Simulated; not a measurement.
A geometry optimisation was started from the structure below. H6O3Si3 (intended: SMILES O1[SiH2]O[SiH2]O[SiH2]1), flat 2D drawing with 0.05 A of noise.

```xyz
12

Si     1.7723    -0.0109     0.0777
O      0.8743    -1.5177    -0.0230
Si    -0.8990    -1.4018     0.0017
O     -1.6910     0.0950    -0.0311
Si    -0.8316     1.4109    -0.0296
O      0.9117     1.5059    -0.0430
H      2.8214     0.9508     0.0077
H      2.8475    -0.9220     0.0850
H     -0.5721    -2.9992     0.0130
H     -2.2500    -1.9391     0.0678
H     -2.2523     1.9859    -0.0356
H     -0.7312     2.8423    -0.0907
```
Charge 0, spin multiplicity 1.

### Question
Describe the outcome of relaxing it with B3LYP (VWN5)-D3(BJ)/def2-TZVP, restricted as run.

### Answer
After 21 energy evaluations the energy has fallen by 316.3 kcal/mol and the intended bonds are there. The end point (D3h): minimum.

Final geometry:
```xyz
12

Si     1.7076    -0.0017     0.3189
O      0.7729    -1.3243     0.0314
Si    -0.8322    -1.4983    -0.2832
O     -1.5076     0.0015    -0.2813
Si    -0.8754     1.5000    -0.0358
O      0.7348     1.3228     0.2494
H      2.7484     0.0989    -0.7212
H      2.3020    -0.1041     1.6649
H     -1.0078    -2.1141    -1.6119
H     -1.4534    -2.3174     0.7744
H     -1.5173     2.1167     1.1403
H     -1.0721     2.3200    -1.2459
```

Bonds are judged by distance (1.2 times the sum of covalent radii, 1.32 for bridging hydrogen, 1.5 where pieces are held stiffly; atoms across a flat four-ring of two O, N, S or halogen bridges, and doubly bridged s-block atoms, are not joined).
